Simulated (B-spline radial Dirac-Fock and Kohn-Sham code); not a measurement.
Binding energies of Md⁷¹⁺

System: Md⁷¹⁺ in the configuration [Ar] 3d10 4s2; nuclear rms radius 5.8921 fm (A = 258).

Method: relaxed Dirac-Fock hole states (ΔSCF) with Breit and QED corrections and a finite nucleus. Computed with a B-spline atomic structure program. The model has no electron correlation. Energies are counted from the vacuum level.

All terms are in eV, carry their sign (relaxation lowers the binding energy) and add up to the binding energy; ⟨r⟩ is the mean radius of the orbital in the initial state.

```
subshell  −ε (Koopmans)  relaxation    Breit  self-energy  vacuum polarisation  binding energy  ⟨r⟩ (bohr)
      1s       151584.8      -64.67  -665.91      -505.59               146.27        150494.9       0.012
      2s        33428.7      -22.92   -88.63       -89.11                25.30         33253.3       0.049
   2p1/2        32500.8      -28.65  -146.23       -12.72                 4.25         32317.4       0.039
   2p3/2        26304.0      -21.59   -72.20        -8.56                -0.68         26201.0       0.050
      3s        12064.2       -3.97   -20.68       -21.84                 6.26         12024.0       0.125
   3p1/2        11650.2       -5.01   -33.42        -3.85                 1.19         11609.1       0.117
   3p3/2        10109.1       -3.43   -16.13        -2.65                -0.21         10086.7       0.135
   3d3/2         9508.0       -5.08   -15.06         1.04                -0.24          9488.7       0.116
   3d5/2         9211.1       -4.40   -10.45         0.32                -0.22          9196.3       0.121
      4s         5947.7       -0.39    -7.33        -7.59                 2.18          5934.6       0.248
```

For the deepest level, K (1s), the Breit terms make up -0.442 % of the binding energy, QED -0.239 % and orbital relaxation -0.043 %.

Spin-orbit splittings: 2p 6116.5 eV, 3p 1522.4 eV, 3d 292.4 eV.

Going to the tabulated ground configuration of the next ion removes an electron from N1 (4s), computed at 5934.6 eV. NIST lists 5930 ± 60 eV as the ionisation energy of this species (theoretical), -4.57 eV from the computed value, within the stated uncertainty.
